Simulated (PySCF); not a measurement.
Zn(Me)(OH) (CH4OZn), SMILES [CH3][Zn][OH]. Atoms are numbered in the order given.

```xyz
7

Zn     0.0012    -0.0342     0.0231
C     -0.1799     1.6766    -0.8296
H     -0.9363     2.2805    -0.3242
H     -0.4808     1.5545    -1.8720
H      0.7658     2.2216    -0.8057
O      0.2259    -1.6604     0.7113
H     -0.1130    -1.8080     1.5950
```
Charge 0, spin multiplicity 1.

The structure is a stationary point at PBE0-D3(BJ)/def2-TZVP. The isomer is the one that the SMILES or the coordinates give; other isomers of the formula were not compared. The values are those of a single conformer.

Calculation: CAM-B3LYP/def2-TZVPD (PySCF).

Mulliken values depend strongly on the basis, most of all with diffuse functions as here. ESP charges are fitted to the potential on shells at 1.4 to 2.0 van der Waals radii. Atomic charges (e):

```json
[
 {"atom": "Zn1", "Mulliken": "0.34", "meta-Löwdin": "1.19", "ESP fit": "0.78", "IAO": "1.29"},
 {"atom": "C2", "Mulliken": "-0.46", "meta-Löwdin": "-0.82", "ESP fit": "-0.88", "IAO": "___"},
 {"atom": "H3", "Mulliken": "0.15", "meta-Löwdin": "0.12", "ESP fit": "0.17", "IAO": "0.15"},
 {"atom": "H4", "Mulliken": "0.14", "meta-Löwdin": "0.12", "ESP fit": "0.20", "IAO": "0.15"},
 {"atom": "H5", "Mulliken": "0.15", "meta-Löwdin": "0.12", "ESP fit": "0.19", "IAO": "0.15"},
 {"atom": "O6", "Mulliken": "-0.60", "meta-Löwdin": "-1.05", "ESP fit": "-0.79", "IAO": "___"},
 {"atom": "H7", "Mulliken": "0.28", "meta-Löwdin": "0.32", "ESP fit": "0.33", "IAO": "___"}
]
```

Task: Some entries are withheld; supply them. (The exact figures need the calculation; the answer reports its results.)

Result: 
- C2, IAO: -0.96
- O6, IAO: -1.12
- H7, IAO: 0.35
